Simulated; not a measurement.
Results of a calculation; reference values are marked as such.
All-electron atom: neutral zinc in [Ar] 3d10 4s2. Level of theory: scalar-relativistic Kohn-Sham, BLYP, spin-polarised, spherical densities, finite nucleus; Fermi nuclear charge, rms radius 3.9283 fm (a radial shooting solver on a logarithmic mesh with Libxc functionals).

Normalised radial functions P(r) = r R(r), r in bohr:

r,3p,3d
0.004998,0.0078,0.0000
0.006561,0.0128,0.0001
0.008611,0.0211,0.0002
0.0113,0.0344,0.0004
0.01484,0.0555,0.0009
0.01947,0.0884,0.0019
0.02556,0.1378,0.0041
0.03355,0.2090,0.0085
0.04439,0.3087,0.0176
0.05827,0.4286,0.0350
0.07648,0.5558,0.0672
0.1004,0.6542,0.1236
0.1318,0.6645,0.2157
0.173,0.5161,0.3531
0.227,0.1652,0.5351
0.298,-0.3516,0.7406
0.3943,-0.8999,0.9286
0.5175,-1.2336,1.0284
0.6793,-1.2333,1.0061
0.8917,-0.9500,0.8732
1.17,-0.5684,0.6786
1.536,-0.2588,0.4744
2.016,-0.0857,0.2967
2.647,-0.0191,0.1629
3.502,-0.0024,0.0739
4.597,-0.0002,0.0276
6.033,0.0000,0.0077
7.919,0.0000,0.0015

3p: eigenvalue -83.215 eV, 1 radial node at r = 0.249 bohr, <r> = 0.713 bohr, 90 % of the charge inside 1.10 bohr. 3d: eigenvalue -10.053 eV, 0 radial nodes, <r> = 0.913 bohr, 90 % of the charge inside 1.62 bohr.

Cost: the run behind this took 2.7 s on one thread (processor not recorded).
